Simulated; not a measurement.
One start relaxed at several levels (unnamed code in def2-TZVP; correlated levels with the program's default frozen cores; PBE unrestricted, r2SCAN unrestricted, B3LYP (VWN5) unrestricted, PBE0 unrestricted, CCSD(T) unrestricted): GeH2, multiplicity 1.

```xyz
3

Ge     0.0103     0.5774     0.0055
H     -1.2633    -0.2854     0.0205
H      1.2531    -0.2920    -0.0260
```
Charge 0, spin multiplicity 1.

CCSD(T) started from a stationary point reached with PBE0/def2-TZVP. Bonds are judged by distance (1.2 times the sum of covalent radii, 1.32 for bridging hydrogen, 1.5 where pieces are held stiffly; atoms across a flat four-ring of two O, N, S or halogen bridges, and doubly bridged s-block atoms, are not joined).

```csv
level,first stationary point,lowering from it (kcal/mol),final structure,point group,Ge–H bonds (Å),lowest mode (cm⁻¹),"rough cost (core-s, shared machine)"
PBE,minimum,0.0,same bonds,C2v,1.610,898,10
r2SCAN,minimum,0.0,same bonds,C2v,1.591,938,20
B3LYP (VWN5),minimum,0.0,same bonds,C2v,1.600,935,10
PBE0,minimum,0.0,same bonds,C2v,1.594,934,10
CCSD(T),minimum,0.0,same bonds,C2v,1.588,956,200 (from a pre-relaxed start)
```

No other multiplicity that converged ends lower.
PBE, r2SCAN, B3LYP (VWN5), PBE0: At the end point <S²> = 0.00.
CCSD(T): <S²> of the reference determinant is 0.27 against 0.00 for a pure state.
CCSD(T): The T1 diagnostic is 0.055, a warning sign for a single-reference method.
